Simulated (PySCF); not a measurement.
## Ionisation energy of Sg⁹⁸⁺ by level of theory

Sg⁹⁸⁺ [He] 2s2 2p4 [2p1/2^2 2p3/2^2, M_J = 2] → Sg⁹⁹⁺ [He] 2s2 2p3 [2p1/2^2 2p3/2^1, M_J = 3/2], as a difference of total energies. All numbers are calculated (PySCF 2.14, the two-component X2C-1e Hamiltonian, in an even-tempered Gaussian basis (16 s from 110 bohr⁻², ratio 2.4; 14 p from 140 bohr⁻², ratio 2.4; 5 d from 470 bohr⁻², ratio 2.6; 4 f from 710 bohr⁻², ratio 2.6)). Correlated levels: nothing frozen; the 26 highest virtual spinors dropped. "Screened" scales the spin-orbit matrix elements by Boettger's factors to mimic the two-electron term; Breit and QED terms are absent.

```csv
method,ionisation energy (eV)
GHF (spin-free),37491.3
GMP2 (spin-free),37493.4
GHF (screened spin-orbit),35589.7
GMP2 (screened spin-orbit),35590.8
```

For this ion Breit and QED terms and the two-electron picture change, all absent here, outweigh the correlation shift from GHF to GMP2.

The spin-free rows relax to the high-spin LS determinant and lack the spin-orbit shift.

The labels give the starting determinants; with spin-orbit coupling the two ends relaxed to ⟨J²⟩ = 6.00, ⟨L²⟩ = 3.42, ⟨S²⟩ = 1.44 and ⟨J²⟩ = 3.75, ⟨L²⟩ = 2.70, ⟨S²⟩ = 1.47.

For comparison: 35600 ± 500 eV (theoretical estimate listed by NIST; NIST Atomic Spectra Database, ionization energies).
